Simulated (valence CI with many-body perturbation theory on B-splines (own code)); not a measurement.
The numbers below are computed, except where a source is named.
Sensitivity of CI+MBPT for Md60+

Method: valence CI with perturbative core correlation (CI+MBPT): five valence electrons over a frozen Dirac-Fock core [Kr], radial functions for each j: 6 s, 6 p, 5 d, 5 f, 1 g, with the one-electron correlation potential Σ1 (screened to all orders), the two-electron term Σ2, the three-electron term Σ3, Breit, model QED; selected single and double excitations, second order for the rest, scaled by the run's own slope (own B-spline code, finite nucleus).

No measured spectrum was set against this ion. As an estimate, large intervals hold to a few tenths of a per cent, small ones and those within an open d or f shell to about a per cent. Only levels of the ground parity were solved; by the run's estimate the other parity begins above the list, which can be wrong where configurations are misplaced.

The reference run has the lowest level (4d3/2^4 4d5/2) J=5/2 and an ionisation energy of 3928.21 eV. Its largest variational space holds 9998 state functions.

Levels are named by their leading jj configuration (3d3/2^4 stands for four electrons in 3d with j = 3/2), which in mixed levels can hold well under half, so a name can repeat and another be missing. Letters in brackets count levels of one name in rising energy.

| Level | Reference (cm⁻¹) | Shift (cm⁻¹) |
| --- | --- | --- |
| (4d3/2^3 4d5/2^2) J=5/2 [a] | 682132 | +2978 |
| (4d3/2^3 4d5/2^2) J=7/2 [a] | 736843 | +2968 |
| (4d3/2^3 4d5/2^2) J=3/2 [a] | 746091 | +2971 |
| (4d3/2^3 4d5/2^2) J=11/2 | 747901 | +2967 |
| (4d3/2^3 4d5/2^2) J=9/2 | 773226 | +2977 |
| (4d3/2^3 4d5/2^2) J=5/2 [b] | 792626 | +2985 |
| (4d3/2^3 4d5/2^2) J=7/2 [b] | 811382 | +2976 |
| (4d3/2^3 4d5/2^2) J=1/2 | 816351 | +3015 |
| (4d3/2^3 4d5/2^2) J=3/2 [b] | 904814 | +3019 |
| (4d3/2^2 4d5/2^3) J=5/2 [a] | 1411850 | +5936 |
| (4d3/2^2 4d5/2^3) J=7/2 [a] | 1457670 | +5945 |
| (4d3/2^2 4d5/2^3) J=11/2 | 1463690 | +5943 |

The ionisation energy moves by +0.23 eV.

Which of these changes was made?
A. size limit of the variational space 10000 → 1500; second order for the rest on → off
B. shift of the energy in Σ1 (hartree) 0 → 23.472
C. highest l in the core sums 6 → 2
D. QED terms on → off

B. shift of the energy in Σ1 (hartree) 0 → 23.472.

Timing: 5 timed runs behind this took 40 to 62 s of wall time each (median 59 s), on one thread of Arm Neoverse V1. The hosts were shared with other jobs.
